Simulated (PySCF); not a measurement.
# A survey of ²⁹Si NMR shifts

Calculated, not measured (PySCF): NMR shieldings at PBE0/pcSseg-1/GIAO, coordinates at the GFN2-xTB level. Relativity neglected, gas phase, equivalent nuclei averaged, one conformer.

Shieldings were converted by a linear fit to measured shifts: ²⁹Si: δ = 279.94 − 0.822σ (rms 8.9 ppm, 72 shifts, 25.8 ppm with the 6 outliers that the fit left out vs TMS, solution or neat liquid). Occasional misses reach two or three times the rms, and more in compound classes unlike the fitted ones.

(1) Give the ²⁹Si shifts of `CC1=C(OC=O)[SiH2][Si@@H]1F`, `CO[C@@H]1C[C@@H]1[SiH3]`, `C=C/C=C(/C)C[SiH2]C=C`, `N#C/C=C/[SiH2]OC1CC1`.

(2) Match the shifts -24.2, -33.8, -42.7, -56.6, -73.6 ppm to `CC(C)O[C@@H]([SiH3])/C(F)=C/F`, `C[C@@H]1C[SiH2][C@@H](OC(F)F)C1`, `CO[C@H]1CC[SiH2]1`, `FC[C@@H]1C[C@H](F)OCC[SiH2]1`, `CC#C/C=C(\[SiH3])C(C)C`.

Answers

(1) 
```json
{"compound": "[CH3:1][C:2]1=[C:3]([O:4][CH:5]=[O:6])[SiH2:7][Si@@H:8]1[F:9]", "environment": "Si8: silicon bonded to C, F, Si, H, in a 4-membered ring", "δ (ppm)": "16.0"}
{"compound": "[CH3:1][C:2]1=[C:3]([O:4][CH:5]=[O:6])[SiH2:7][Si@@H:8]1[F:9]", "environment": "Si7: silicon bonded to C, Si, 2 H, in a 4-membered ring", "δ (ppm)": "-50.8"}
{"compound": "CO[C@@H]1C[C@@H]1[SiH3]", "environment": "silicon bonded to C, 3 H", "δ (ppm)": "-60.5"}
{"compound": "C=C/C=C(/C)C[SiH2]C=C", "environment": "silicon bonded to 2 C, 2 H", "δ (ppm)": "-44.0"}
{"compound": "N#C/C=C/[SiH2]OC1CC1", "environment": "silicon bonded to C, O, 2 H", "δ (ppm)": "-42.2"}
```

(2) -24.2: C[C@@H]1C[SiH2][C@@H](OC(F)F)C1 (silicon bonded to 2 C, 2 H, in a 5-membered ring); -33.8: CO[C@H]1CC[SiH2]1 (silicon bonded to 2 C, 2 H, in a 4-membered ring); -42.7: FC[C@@H]1C[C@H](F)OCC[SiH2]1 (silicon bonded to 2 C, 2 H, in a 7-membered ring); -56.6: CC(C)O[C@@H]([SiH3])/C(F)=C/F (silicon bonded to C, 3 H); -73.6: CC#C/C=C(\[SiH3])C(C)C (silicon bonded to C, 3 H).

Run times: 9 timed runs behind this (PBE0/pcSseg-1 NMR shielding; inputs of 16 to 23 atoms) took 9 s to 2.6 min of wall time each (median 49 s), on one thread of various AMD EPYC, Arm Neoverse and Intel Xeon processors. The hosts were shared with other jobs, which can slow a run.
